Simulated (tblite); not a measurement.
Start geometry of `[O-][CH]c1ccccc1F` [radical] from a force field or distance geometry (Å):
```
atom  x, y, z in Å
O1    -3.1290   -1.0143   -0.1407
C2    -2.3692   -0.0149   -0.1047
C3    -0.8743   -0.0202   -0.0334
C4    -0.1591   -1.2110   -0.0342
C5     1.2387   -1.2243    0.0366
C6     1.9349   -0.0195    0.0716
C7     1.2387    1.1881    0.0605
C8    -0.1521    1.1858    0.0135
F9    -0.7790    2.3675    0.0031
H10   -2.7930    0.9825   -0.0927
H11   -0.7069   -2.1615   -0.0625
H12    1.7655   -2.1735    0.0379
H13    3.0191   -0.0182    0.1270
H14    1.7650    2.1331    0.0959
```

**Question.** What comes out of this run: GFN2-xTB geometry optimisation, gas phase in tblite?

**Answer.** 
```
atom  x, y, z in Å
O1    -3.075   -1.026   -0.140
C2    -2.326   -0.018   -0.095
C3    -0.918   -0.017   -0.039
C4    -0.153   -1.226   -0.026
C5     1.212   -1.224    0.029
C6     1.935   -0.025    0.076
C7     1.226    1.184    0.065
C8    -0.137    1.172    0.010
F9    -0.782    2.394    0.000
H10   -2.793    0.991   -0.097
H11   -0.712   -2.150   -0.063
H12    1.754   -2.164    0.038
H13    3.016   -0.024    0.120
H14    1.751    2.132    0.100
```

The energy falls by 23.3 kJ/mol over 21 L-BFGS steps, the largest force on an atom goes from 3.77 to 0.009 eV/Å, and the atoms move by 0.027 Å rms after alignment. The bond that changes most is C2–C3 (ends: carbon bonded to C, O and H; carbon bonded to 3 C), which shortens by 0.087 Å. Bonds longer at the end by more than 0.005 Å: 6 of 14; shorter: 4. Among the angles that change most is C4–C3–C8, from 118.1° to 114.4°. Rotational constants go from 2563, 1510, 950.1 to 2531, 1545, 959.2 MHz. The orientation of the end geometry is arbitrary; only internal coordinates are fixed.

Its GFN2-xTB frequencies are all real (lowest 117 cm⁻¹). Whether the extra electron is bound in the gas phase wasn't checked; a finite basis holds it in any case.

One conformer stands for the species.

The numbers are calculated, not measured.

Wall time of the runs with 14 atoms in the input: GFN2-xTB geometry optimisation, 0.1 s; GFN2-xTB harmonic vibrations run, 0.34 s. They ran on one thread of Arm Neoverse V2. Each time covers all that its run computed. The hosts were shared with other jobs, which can slow a run.
